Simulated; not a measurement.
Values are calculated unless marked as measured or tabulated.
Lu3+, 68 electrons, occupied as [Kr] 4d10 4f14 5s1.5 5p6 6p0.5 (fractional occupations, a model configuration). Level of theory: scalar-relativistic Kohn-Sham, LDA (Slater exchange, Perdew-Wang correlation), spin-polarised, spherical densities, finite nucleus; open shells are filled with parallel spins first (spin-orbit coupling, left out, can overturn this in heavy ions); Fermi nuclear charge, rms radius 5.37 fm (a radial shooting solver on a logarithmic mesh with Libxc functionals).

Radial electron density D(r) = 4 pi r^2 rho(r):

| r (bohr) | D(r) (e/bohr) | spin D(r) |
|---|---|---|
| 0.00151 | 12.03 | 0.00296 |
| 0.001772 | 15.24 | 0.00373 |
| 0.002063 | 18.96 | 0.00461 |
| 0.002402 | 23.43 | 0.00565 |
| 0.002796 | 28.72 | 0.00685 |
| 0.003255 | 34.89 | 0.00822 |
| 0.00379 | 41.92 | 0.00972 |
| 0.004412 | 49.75 | 0.0113 |
| 0.005136 | 58.19 | 0.0129 |
| 0.005979 | 66.95 | 0.0143 |
| 0.00696 | 75.58 | 0.0154 |
| 0.008168 | 83.86 | 0.0159 |
| 0.009509 | 90.28 | 0.0156 |
| 0.01107 | 94.60 | 0.0143 |
| 0.01289 | 96.34 | 0.0120 |
| 0.015 | 95.44 | 0.00891 |
| 0.01747 | 92.42 | 0.00558 |
| 0.02033 | 88.55 | 0.00305 |
| 0.02367 | 85.74 | 0.00272 |
| 0.02756 | 86.09 | 0.00597 |
| 0.03208 | 91.15 | 0.0135 |
| 0.03735 | 101.0 | 0.0244 |
| 0.04383 | 114.0 | 0.0361 |
| 0.05102 | 124.8 | 0.0420 |
| 0.0594 | 129.2 | 0.0380 |
| 0.06915 | 125.0 | 0.0234 |
| 0.0805 | 114.1 | 0.00541 |
| 0.09371 | 102.8 | -0.00174 |
| 0.1091 | 98.57 | 0.0143 |
| 0.127 | 103.9 | 0.0503 |
| 0.1479 | 113.4 | 0.0813 |
| 0.1721 | 116.4 | 0.0757 |
| 0.202 | 104.4 | 0.0267 |
| 0.2352 | 82.50 | -0.0144 |
| 0.2738 | 63.22 | 0.00782 |
| 0.3187 | 56.89 | 0.0918 |
| 0.371 | 62.08 | 0.155 |
| 0.4319 | 67.87 | 0.118 |
| 0.5028 | 64.89 | 0.0121 |
| 0.5854 | 52.85 | -0.0223 |
| 0.6815 | 38.06 | 0.121 |
| 0.7933 | 26.36 | 0.394 |
| 0.9236 | 19.21 | 0.630 |
| 1.084 | 14.69 | 0.683 |
| 1.262 | 11.15 | 0.541 |
| 1.469 | 7.654 | 0.322 |
| 1.71 | 4.532 | 0.155 |
| 1.991 | 2.284 | 0.0994 |
| 2.318 | 1.020 | 0.132 |
| 2.698 | 0.4756 | 0.189 |
| 3.141 | 0.2824 | 0.210 |
| 3.656 | 0.1925 | 0.179 |
| 4.257 | 0.1165 | 0.115 |
| 4.995 | 0.05184 | 0.0517 |
| 5.815 | 0.01720 | 0.0172 |
| 6.77 | 0.003942 | 0.00394 |
| 7.881 | 0.0005959 | 0.000596 |

D(r) has 4 maxima, at r = 0.0132, 0.0594, 0.165, 0.446 bohr, and minima at 0.0252, 0.108, 0.316 bohr, inside which lie 1.91, 11.12, 29.80 electrons.

The run behind this took 0.37 s on one thread (processor not recorded).
